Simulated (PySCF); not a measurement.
Radial density of Cm⁹⁵⁺ (curium, charge +95)

UHF, 1s1, 2S determinant. All numbers are calculated (PySCF 2.14, the non-relativistic Hamiltonian (point nucleus), in an even-tempered Gaussian basis (15 s from 360 bohr⁻², ratio 2.2; 7 p from 550 bohr⁻², ratio 2.4; 4 d from 1600 bohr⁻², ratio 2.4; 3 f from 2500 bohr⁻², ratio 2.4; 3 g from 3700 bohr⁻², ratio 2.4)).

```tsv
r (bohr)	4πr²ρ (e/bohr)	4πr²(ρα − ρβ)
0.000271	0.2463	0.2463
0.000455	0.6726	0.6726
0.000766	1.793	1.7926
0.00129	4.588	4.5879
0.00217	10.96	10.9644
0.00365	23.36	23.3560
0.00613	41.00	40.9968
0.0103	51.96	51.9638
0.0173	38.09	38.0901
0.0292	11.11	11.1145
0.0491	0.6886	0.6886
0.0826	0.002998	0.0030
```

A non-relativistic calculation at this Z misses sizeable relativistic shifts.
